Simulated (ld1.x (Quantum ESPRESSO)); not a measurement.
**PBE ultrasoft dataset for Ba, scalar-relativistic all-electron reference.**

Input for ld1.x (Quantum ESPRESSO) 7.5:

```
&input
   title='Ba', zed=56., rel=1, dft='PBE', iswitch=3,
   config='[Xe] 5d0 6s2 6p0',
   nld=3, rlderiv=4.35, eminld=-4.0, emaxld=5.0, deld=0.02
 /
 &inputp
   pseudotype=3, tm=.true., lloc=-1, rcloc=3.60,
   nlcc=.false.,
   which_augfun='PSQ', rmatch_augfun=2.25,
   file_pseudopw='Ba.UPF', file_wfcaegen='ae.wfc', file_wfcncgen='nc.wfc', file_beta='beta', file_chi='chi', file_wfcusgen='us.wfc'
 /
6
5S  1  0   2.00   0.00  2.20  2.55  0.0
6S  2  0   2.00   0.00  2.20  2.55  0.0
5P  2  1   6.00   0.00  2.85  3.65  0.0
6P  3  1   0.00   0.00  2.85  3.65  0.0
5D  3  2   0.00   0.00  3.60  4.00  0.0
5D  3  2   0.00   0.90  3.60  4.00  0.0
 &test
   configts(1)='5s2 5p6 5d0 6s2 6p0'
 /
```

Command:

```bash
ld1.x < Ba.in > Ba.out
```

Resulting log (shortened: banner, matrices, multipoles, cross overlaps and the repeated all-electron block are left out):

```
[... start of the log left out ...]
     s(3S/3S) =  1.000000  <r> =   0.2919  <r2> =    0.0974  r(max) =   0.2657
     s(3P/3P) =  1.000000  <r> =   0.2899  <r2> =    0.0975  r(max) =   0.2591
     s(4S/4S) =  1.000000  <r> =   0.6739  <r2> =    0.5124  r(max) =   0.6217
     s(4P/4P) =  1.000000  <r> =   0.7155  <r2> =    0.5822  r(max) =   0.6535
     s(3D/3D) =  1.000000  <r> =   0.2666  <r2> =    0.0839  r(max) =   0.2148
     s(5S/5S) =  1.000000  <r> =   1.6386  <r2> =    3.0189  r(max) =   1.4728
     s(5P/5P) =  1.000000  <r> =   1.9202  <r2> =    4.1873  r(max) =   1.6689
     s(4D/4D) =  1.000000  <r> =   0.8004  <r2> =    0.7442  r(max) =   0.6957
     s(5D/5D) =  1.000000  <r> =   3.5600  <r2> =   15.5520  r(max) =   2.4897
     s(6S/6S) =  1.000000  <r> =   4.7902  <r2> =   25.9466  r(max) =   4.1564
     s(6P/6P) =  1.000000  <r> =   6.4470  <r2> =   47.4223  r(max) =   5.4040

     ------------------------ End of All-electron run ------------------------

     --------------------- Generating US pseudopotential ---------------------

      Generating local potential from pseudized AE potential:
      Matching radius rcloc =   3.6000

      Local pseudo, rcloc= 3.577 Estimated cut-off energy=     1.88 Ry
      Wfc-us  5S rcutus= 2.521  Estimated cut-off energy=     8.60 Ry
      Wfc-us  6S rcutus= 2.521  Estimated cut-off energy=    17.11 Ry
      Wfc-us  5P rcutus= 3.668  Estimated cut-off energy=     6.56 Ry
      Wfc-us  6P rcutus= 3.668  Estimated cut-off energy=    12.31 Ry
      Wfc-us  5D rcutus= 3.954  Estimated cut-off energy=     7.34 Ry
      Wfc-us  5D rcutus= 3.954  Estimated cut-off energy=    13.94 Ry

     Q pseudized with Bessel functions
     Expected ecutrho=      74.5484 due to l1=  2   l2=  2

 %%%%%%%%%%%%%%%%%%%%%%%%%%%%%%%%%%%%%%%%%%%%%%%%%%%%%%%%%%%%%%%%%%%%%%%%%%%%%%
     Error in routine chargeps (1):
     negative rho
 %%%%%%%%%%%%%%%%%%%%%%%%%%%%%%%%%%%%%%%%%%%%%%%%%%%%%%%%%%%%%%%%%%%%%%%%%%%%%%

     stopping ...
```

The run stopped because the spherical valence density built from the smooth waves and the augmentation charge turned negative at some radius.

The run took about 0.15 s on one core of a shared server CPU.
